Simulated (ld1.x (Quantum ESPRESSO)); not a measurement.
# lanthanum (La): ultrasoft pseudisation with LDA (PZ), scalar-relativistic reference atom.

| Quantity | Value |
| --- | --- |
| Element | La |
| Generator | ld1.x (Quantum ESPRESSO) 7.5 |
| Type | ultrasoft |
| Functional | LDA (PZ) |
| Relativity | scalar-relativistic |
| Frozen core | [Kr] 4d10 5s2 |
| Valence charge | 9 |
| Reference configuration | 4f0 5p6 5d1 6s2 6p0 |
| Partial waves | 6s (bound): rcut 3.25, rcutus 3.70 bohr; 6s channel at 0.05 Ry: rcut 3.25, rcutus 3.70 bohr; 5p (bound): rcut 2.50, rcutus 2.70 bohr; 6p (bound, empty): rcut 2.50, rcutus 2.70 bohr; 5d (bound): rcut 2.85, rcutus 3.60 bohr; 5d channel at 0.25 Ry: rcut 2.85, rcutus 3.60 bohr; 4f (bound, empty): rcut 1.40, rcutus 1.50 bohr; 4f channel at 0.7 Ry: rcut 1.40, rcutus 1.50 bohr |
| Local potential | all-electron potential smoothed inside 2.10 bohr (lloc = -1) |
| Core correction | a·sin(br)/r model core, default radius (core density twice the valence density) |
| Augmentation charge | PSQ, inside the norm-conserving radii |

All-electron outer shells of the reference configuration (LDA (PZ), scalar-relativistic, ld1.x):

```csv
shell,level (eV),outermost node (bohr),outermost maximum (bohr)
4d,-103.83,0.32,0.68
5s,-39.06,0.77,1.41
5p,-22.48,0.83,1.58
4f,-4.58,–,0.75
6s,-3.82,1.86,3.74
5d,-3.21,0.95,2.24
6p,-1.41,2.20,4.93
```

(1) Is a potential produced?

Answers

(1) No. ld1.x (Quantum ESPRESSO) 7.5 stopped with "find_q: problem finding q": no Bessel wave vectors were found that match the logarithmic derivative at the chosen radius.

Time and hardware: the calculation behind this lasted 0.16 s of wall time on one thread (processor not recorded).
